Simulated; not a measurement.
```yaml
crystal:
  periodic: [false, false, false]
  atoms:
    - {symbol: C, position_ang: [-0.810825, 0.461117, -0.175849]}
    - {symbol: C, position_ang: [1.594816, -0.907403, 0.617191]}
    - {symbol: Ge, position_ang: [1.544816, -1.207403, 0.567191]}
    - {symbol: S, position_ang: [2.445620, 0.313874, -0.635615]}
    - {symbol: H, position_ang: [-1.850973, 0.564010, -0.072216]}
    - {symbol: H, position_ang: [-0.377740, 1.346997, 0.184394]}
    - {symbol: H, position_ang: [-0.609903, 0.403518, -1.204656]}
    - {symbol: H, position_ang: [-0.565262, -0.658792, 1.558774]}
    - {symbol: H, position_ang: [-0.789821, -1.585024, 0.192753]}
    - {symbol: H, position_ang: [1.409393, 1.019147, -0.946749]}
basis:
  gaussian: {orbitals: def2-mTZVPP}
hamiltonian: {xc: {name: r2SCANh}}
scf: {lower_state_search: full}
output: {forces: true}
```

```sh
$ dft run in.yaml --threads 4 --pin off --events-out ev --progress --plain --max-ram 10444MiB
```

Shortened log:

```
Functional definition: r2SCANh
1230 factors; integrals over basis functions are off by at most 1.3e-3 eV
mean field evaluation 1: about -67884.3939 eV, gradient 8.7e1 eV
mean field evaluation 2: about -67884.4694 eV, gradient 8.7e1 eV
mean field evaluation 4: about -67893.0951 eV, gradient 3.8e1 eV
mean field evaluation 8: about -67898.5007 eV, gradient 3.9e0 eV
mean field evaluation 16: about -67898.5802 eV, gradient 1.3e-2 eV
mean field evaluation 32: about -67897.9737 eV, gradient 2.3e-2 eV
a density is far from that of the atoms, so the factors are made again for it
1303 factors; integrals over basis functions are off by at most 1.3e-3 eV
mean field evaluation 64: about -67898.5290 eV, gradient 3.3e-1 eV
mean field -67898.58014039 eV, -2495.2267968486 hartree, gradient 1.6e-5 eV, S^2 0.000000; 0 other end points of the search recorded, 0 dependent functions left out
reference -67898.58014921 eV, -2495.2267971729 hartree; 33, 33 occupied and 98, 98 virtual orbitals, 1303 factors
Total energy: -67898.58014921 eV, -2495.2267971729 hartree
Atom 0 at    -0.810825     0.461117    -0.175849 Å, force     0.949930     1.476116     2.632562 eV/Å
Atom 1 at     1.594816    -0.907403     0.617191 Å, force  1872.593535 11209.152452  1866.065419 eV/Å
Atom 2 at     1.544816    -1.207403     0.567191 Å, force -1877.585241 -11215.639566 -1861.741147 eV/Å
Atom 3 at     2.445620     0.313874    -0.635615 Å, force     5.940069     6.492640    -4.671028 eV/Å
Atom 4 at    -1.850973     0.564010    -0.072216 Å, force    -1.441243    -0.381436     0.562954 eV/Å
Atom 5 at    -0.377740     1.346997     0.184394 Å, force     0.444261     1.866491     0.199389 eV/Å
Atom 6 at    -0.609903     0.403518    -1.204656 Å, force     0.930432    -1.081078    -1.578604 eV/Å
Atom 7 at    -0.565262    -0.658792     1.558774 Å, force    -1.158029    -0.765494    -3.756561 eV/Å
Atom 8 at    -0.789821    -1.585024     0.192753 Å, force     0.570198    -1.922361     2.825634 eV/Å
Atom 9 at     1.409393     1.019147    -0.946749 Å, force    -1.243912     0.802235    -0.538618 eV/Å
Dipole moment:     0.465028    -0.309513     0.382150 e Å
```

Question: What is wrong with this run?

Answer: One atom was put on top of another. The run converged. The result belongs to that input, not to the molecule as meant.
